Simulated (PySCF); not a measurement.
B(H)2(Cl)(HNMe2) (C2H9BClN), SMILES BCl.CNC (of its parts, which are bonded in the computed structure), neutral, multiplicity 1. Atoms are numbered in the order given.

```xyz
14

B     -0.4755    -1.0935     0.0000
H     -0.5327    -1.7443    -1.0254
H     -0.5327    -1.7443     1.0254
Cl    -1.7046     0.3213     0.0000
C      1.2969     0.3622     1.2291
N      1.0190    -0.4173     0.0000
C      1.2969     0.3622    -1.2291
H      2.3168     0.7746     1.2075
H      0.5588     1.1713     1.2899
H      1.1694    -0.2939     2.0988
H      1.6359    -1.2342     0.0000
H      2.3168     0.7746    -1.2075
H      0.5588     1.1713    -1.2899
H      1.1694    -0.2939    -2.0988
```

Geometry optimised at B3LYP-D3(BJ)/def2-SVP. The structure was generated by enumeration; whether it is a known compound was not checked.

Computed with PBE/def2-TZVP in PySCF.

ESP charges are fitted to the potential on shells at 1.4 to 2.0 van der Waals radii. Atomic charges (e):

```tsv
atom	Mulliken	Löwdin	meta-Löwdin	IAO	ESP fit
B1	…	-1.04	-0.24	-0.22	-0.06
H2	-0.03	0.05	-0.01	-0.01	-0.09
H3	-0.03	0.05	-0.01	-0.01	-0.09
Cl4	…	0.32	-0.25	-0.24	-0.26
C5	-0.28	-0.28	-0.26	-0.33	-0.43
N6	-0.07	0.19	-0.04	-0.13	0.11
C7	-0.28	-0.28	-0.26	-0.33	-0.43
H8	0.13	0.12	0.12	0.15	0.15
H9	0.16	0.13	0.15	0.18	0.18
H10	0.15	0.13	0.14	0.17	0.17
H11	…	0.23	0.26	0.29	0.26
H12	0.13	0.12	0.12	0.15	0.15
H13	0.16	0.13	0.15	0.18	0.18
H14	0.15	0.13	0.14	0.17	0.17
```

Question: What belongs in the gaps? (Estimate from the structure and the level; the computed values follow.)

Answer: 
- B1, Mulliken: -0.10
- Cl4, Mulliken: -0.29
- H11, Mulliken: 0.23

Question: Give the Mayer and Wiberg (Löwdin basis) orders of the bonds. (The exact figures need the calculation; the answer reports its results.)

Answer: 
```tsv
bond	Mayer	Wiberg
B1–H2	0.97	0.91
B1–H3	0.97	0.91
B1–Cl4	1.05	1.82
B1–N6	0.73	1.01
C5–N6	0.95	1.21
N6–C7	0.95	1.21
C5–H8	0.96	0.92
C5–H9	0.95	0.90
C5–H10	0.95	0.91
N6–H11	0.90	0.79
C7–H12	0.96	0.92
C7–H13	0.95	0.90
C7–H14	0.95	0.91
```
